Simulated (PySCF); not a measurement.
Isomers of C5H14P2S.

All values: PBE0/pcSseg-1 (PySCF) at GFN2-xTB geometries, gas phase, one conformer each.

(1) Rank by the highest IAO charge on any atom, lowest value first.
A. `[CH3:1][CH:2]([CH3:3])[P@@H:4](=[S:5])[CH2:6][CH2:7][PH2:8]` with C1–C2–P4–S5 173°, C2–P4–C6–C7 -175°, P4–C6–C7–P8 -55°, C6–C7–P8–H -172° and -79°
B. `[CH3:1][CH2:2][CH2:3][P@@:4]([PH2:5])(=[S:6])[CH2:7][CH3:8]` with C1–C2–C3–P4 -175°, C2–C3–P4–P5 -61°, C3–P4–P5–H -174° and 94°, C3–P4–C7–C8 71°
C. `[CH3:1][CH2:2][P@@:3]([CH3:4])(=[S:5])[P:6]([CH3:7])[CH3:8]` with C1–C2–P3–C4 60°, C2–P3–P6–C7 -173°
D. `[CH3:1][P:2]([CH3:3])[CH2:4][P:5]([CH3:6])([CH3:7])=[S:8]` with C1–P2–C4–P5 -177°, P2–C4–P5–C6 -153°

(2) Rank by the lowest Hirshfeld charge on any atom, highest value first.
A. `[CH3:1][CH2:2][CH2:3][P@@:4]([PH2:5])(=[S:6])[CH2:7][CH3:8]` with C1–C2–C3–P4 -175°, C2–C3–P4–P5 -61°, C3–P4–P5–H -174° and 94°, C3–P4–C7–C8 71°
B. `[CH3:1][CH2:2][P@@:3]([PH2:4])(=[S:5])[CH:6]([CH3:7])[CH3:8]` with C1–C2–P3–P4 51°, C2–P3–P4–H 151° and 58°, C2–P3–C6–C7 -65°
C. `[CH3:1][CH:2]([CH3:3])[P@@H:4](=[S:5])[CH2:6][CH2:7][PH2:8]` with C1–C2–P4–S5 173°, C2–P4–C6–C7 -175°, P4–C6–C7–P8 -55°, C6–C7–P8–H -172° and -79°

Answers

(1) C (+0.874 e), B (+0.891 e), A (+0.935 e), D (+1.108 e).

(2) C (-0.306 e), B (-0.320 e), A (-0.336 e).

All values together:

| SMILES | μ (D) | HOMO (eV) | LUMO (eV) | lowest IAO charge (e) | highest IAO charge (e) | lowest Hirshfeld charge (e) | highest Hirshfeld charge (e) |
| --- | --- | --- | --- | --- | --- | --- | --- |
| CC(C)[P@@H](=S)CCP | 4.77 | -6.45 | 0.32 | -0.610 (S) | +0.935 (P) | -0.306 (S) | +0.311 (P) |
| CP(C)CP(C)(C)=S | 4.23 | -6.33 | 0.82 | -0.674 (C) | +1.108 (P) | -0.328 (S) | +0.356 (P) |
| CC[P@@](C)(=S)P(C)C | 3.53 | -6.28 | -0.06 | -0.645 (C) | +0.874 (P) | -0.317 (S) | +0.302 (P) |
| CCC[P@@](P)(=S)CC | 3.88 | -6.22 | -0.30 | -0.623 (S) | +0.891 (P) | -0.336 (S) | +0.300 (P) |
| CC[P@@](P)(=S)C(C)C | 3.82 | -6.25 | -0.33 | -0.620 (S) | +0.875 (P) | -0.320 (S) | +0.300 (P) |
| CC(C)(C)[P@](C)(P)=S | 3.73 | -6.24 | -0.33 | -0.642 (C) | +0.875 (P) | -0.318 (S) | +0.304 (P) |

Conformers: `[CH3:1][CH:2]([CH3:3])[P@@H:4](=[S:5])[CH2:6][CH2:7][PH2:8]` with C1–C2–P4–S5 173°, C2–P4–C6–C7 -175°, P4–C6–C7–P8 -55°, C6–C7–P8–H -172° and -79°; `[CH3:1][P:2]([CH3:3])[CH2:4][P:5]([CH3:6])([CH3:7])=[S:8]` with C1–P2–C4–P5 -177°, P2–C4–P5–C6 -153°; `[CH3:1][CH2:2][P@@:3]([CH3:4])(=[S:5])[P:6]([CH3:7])[CH3:8]` with C1–C2–P3–C4 60°, C2–P3–P6–C7 -173°; `[CH3:1][CH2:2][CH2:3][P@@:4]([PH2:5])(=[S:6])[CH2:7][CH3:8]` with C1–C2–C3–P4 -175°, C2–C3–P4–P5 -61°, C3–P4–P5–H -174° and 94°, C3–P4–C7–C8 71°; `[CH3:1][CH2:2][P@@:3]([PH2:4])(=[S:5])[CH:6]([CH3:7])[CH3:8]` with C1–C2–P3–P4 51°, C2–P3–P4–H 151° and 58°, C2–P3–C6–C7 -65°; `[CH3:1][C:2]([CH3:3])([CH3:4])[P@:5]([CH3:6])([PH2:7])=[S:8]` with C2–P5–P7–H 171° and -97°.

Time and hardware: 6 timed runs behind this (PBE0/pcSseg-1 NMR shielding; inputs of 22 atoms) took 36 s to 2.5 min of wall time each (median 2.1 min), on one thread (processor not recorded).
